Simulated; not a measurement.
Cost and result for the atomization energy of C₄H₅F₃, SMILES `FC1CC(F)(F)C1` (12 atoms, 12 bonds).

| atom | x (Å) | y (Å) | z (Å) |
| --- | --- | --- | --- |
| F1 | -1.762 | 0.157 | -1.378 |
| C2 | -0.992 | 0.333 | -0.257 |
| C3 | -0.405 | -0.952 | 0.345 |
| C4 | 0.917 | -0.202 | 0.463 |
| F5 | 1.114 | 0.297 | 1.712 |
| F6 | 2.039 | -0.872 | 0.130 |
| C7 | 0.427 | 0.864 | -0.511 |
| H8 | -1.563 | 0.931 | 0.455 |
| H9 | -0.334 | -1.726 | -0.420 |
| H10 | -0.835 | -1.352 | 1.261 |
| H11 | 0.655 | 1.901 | -0.272 |
| H12 | 0.741 | 0.621 | -1.527 |

Total charge 0; spin multiplicity 1. The structure was optimised at the PBE0-D4/def2-TZVP level. Program: an electronic-structure code. All runs use 4 threads of an Intel Xeon Platinum 8259CL on a shared host. Times are those of one run each, without the atoms' runs, and a repeat can differ threefold. Electronic energies, without spin–orbit coupling; frozen cores. CCSD(T)/CBS adds CCSD(T) − MP2 in def2-TZVPP to the MP2 limit, and its time is that of the two runs behind it. T1 = 0.011. B3LYP takes the VWN-RPA correlation (the form of Gaussian; ORCA's B3LYP/G).

CCSD(T)/CBS is a level of theory with its own doubt, some kJ/mol a heavy atom from the limit and from the frozen cores, so smaller differences don't rank the functionals.

```csv
level,functions,wall time
LDA (SPW92)/def2-TZVPP,287,1.8 s
PBE-D4/def2-TZVPP (with forces),287,3.3 s
PBE0-D4/def2-TZVPP,287,3.9 s
r2SCAN-D4/def2-TZVPP (with forces),287,5.5 s
r2SCANh-D4/def2-TZVPP,287,6 s
B3LYP-D4/def2-TZVPP (with forces),287,6.5 s
B2PLYP/def2-TZVPP,287,7.5 s
PBE-QIDH/def2-TZVPP,287,8 s
ωB97X-V/def2-TZVPP,287,9.5 s
CCSD(T)/def2-SVP,123,13 s
MP2/def2-QZVPP,549,38 s
CCSD(T)/def2-TZVPP,287,5.8 min
CCSD(T)/CBS(def2),–,6.4 min
```

Task: What atomization energy does each give, and how far from CCSD(T)/CBS? (An estimate is asked.)

Result: The calculation gave: 
| level | atomization (kJ/mol) | difference from CCSD(T)/CBS | per bond |
| --- | --- | --- | --- |
| LDA (SPW92)/def2-TZVPP | 5879.8 | 904.6 | 75.4 |
| PBE-D4/def2-TZVPP (with forces) | 5166.5 | 191.3 | 15.9 |
| PBE0-D4/def2-TZVPP | 5038.6 | 63.4 | 5.3 |
| r2SCAN-D4/def2-TZVPP (with forces) | 5009.9 | 34.7 | 2.9 |
| r2SCANh-D4/def2-TZVPP | 4968.8 | -6.4 | -0.5 |
| B3LYP-D4/def2-TZVPP (with forces) | 4961.4 | -13.8 | -1.2 |
| B2PLYP/def2-TZVPP | 4925.7 | -49.5 | -4.1 |
| PBE-QIDH/def2-TZVPP | 4983.2 | 8.0 | 0.7 |
| ωB97X-V/def2-TZVPP | 5005.4 | 30.2 | 2.5 |
| CCSD(T)/def2-SVP | 4768.4 | -206.8 | -17.2 |
| MP2/def2-QZVPP | 5068.8 | 93.6 | 7.8 |
| CCSD(T)/def2-TZVPP | 4852.2 | -123.0 | -10.2 |
| CCSD(T)/CBS(def2) | 4975.2 | 0.0 | 0.0 |

At CCSD(T), def2-SVP lies −206.8 kJ/mol from the extrapolated value and def2-TZVPP −123.0 kJ/mol: correlation converges slowly with the basis, and small sets miss more of it in the bonded molecule than in its fragments. From BLYP to BHLYP (50 % exact exchange), in def2-TZVPP and without D4, the atomization energy moves by −173.9 kJ/mol: exact exchange takes away binding that semilocal exchange gives to molecules. The D4 term adds +35.5 kJ/mol with B3LYP and +18.5 kJ/mol with PBE0; it sums over pairs of atoms, weighted by their polarisabilities, and B3LYP, whose exchange is more repulsive, gets the larger term.
